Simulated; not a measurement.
Values are calculated unless marked as measured or tabulated.
Species: Rf VIII. Configuration: [Xe] 4f14 5d10 5f11 6p6 6d2 (not the ground configuration). Code: a radial shooting solver on a logarithmic mesh with Libxc functionals. Model: Dirac Kohn-Sham, LDA (Slater exchange, Perdew-Wang correlation), spin-unpolarised, spherical densities, finite nucleus; open shells fill j = l - 1/2 first; Fermi nuclear charge, rms radius 5.95 fm (estimated from 0.836 A^(1/3) + 0.57 fm).

Unscreened Slater integrals over Kohn-Sham orbitals (hartree). Large and small components are both included. Empty in this configuration: 6s1/2.

integral,value
"F0(6d3/2,6d3/2)",0.55638
"F2(6d3/2,6d3/2)",0.30588
"F0(6d3/2,6p3/2)",0.60145
"F2(6d3/2,6p3/2)",0.32037
"G1(6d3/2,6p3/2)",0.38870
"G3(6d3/2,6p3/2)",0.24784
"F0(6d3/2,5f7/2)",0.66837
"F2(6d3/2,5f7/2)",0.23819
"G3(6d3/2,5f7/2)",0.088108
"G5(6d3/2,5f7/2)",0.070526
"F0(6d3/2,5f5/2)",0.67064
"F2(6d3/2,5f5/2)",0.23419
"G1(6d3/2,5f5/2)",0.094562
"G3(6d3/2,5f5/2)",0.083794
"F0(6d3/2,6s1/2)",0.64123
"G2(6d3/2,6s1/2)",0.20592
"F0(6p3/2,6p3/2)",0.66551
"F2(6p3/2,6p3/2)",0.36789
"F0(6p3/2,5f7/2)",0.77114
"F2(6p3/2,5f7/2)",0.32119
"G2(6p3/2,5f7/2)",0.16160
"G4(6p3/2,5f7/2)",0.12875
"F0(6p3/2,5f5/2)",0.77463
"F2(6p3/2,5f5/2)",0.31719
"G2(6p3/2,5f5/2)",0.15350
"G4(6p3/2,5f5/2)",0.12334
"F0(6p3/2,6s1/2)",0.72813
"G1(6p3/2,6s1/2)",0.41766
"F0(5f7/2,5f7/2)",1.0447
"F2(5f7/2,5f7/2)",0.53289
"F4(5f7/2,5f7/2)",0.35426
"F6(5f7/2,5f7/2)",0.26267
"F0(5f7/2,5f5/2)",1.0553
"F2(5f7/2,5f5/2)",0.53794
"F4(5f7/2,5f5/2)",0.35761
"G2(5f7/2,5f5/2)",0.53675
"G4(5f7/2,5f5/2)",0.35695
"G6(5f7/2,5f5/2)",0.26471
"F0(5f7/2,6s1/2)",0.90341
"G3(5f7/2,6s1/2)",0.25597
"F0(5f5/2,5f5/2)",1.0663
"F2(5f5/2,5f5/2)",0.54356
"F4(5f5/2,5f5/2)",0.36147
"F0(5f5/2,6s1/2)",0.90932
"G3(5f5/2,6s1/2)",0.24850
"F0(6s1/2,6s1/2)",0.82680

The run behind this took 0.18 s (wall time) on one thread (processor not recorded).
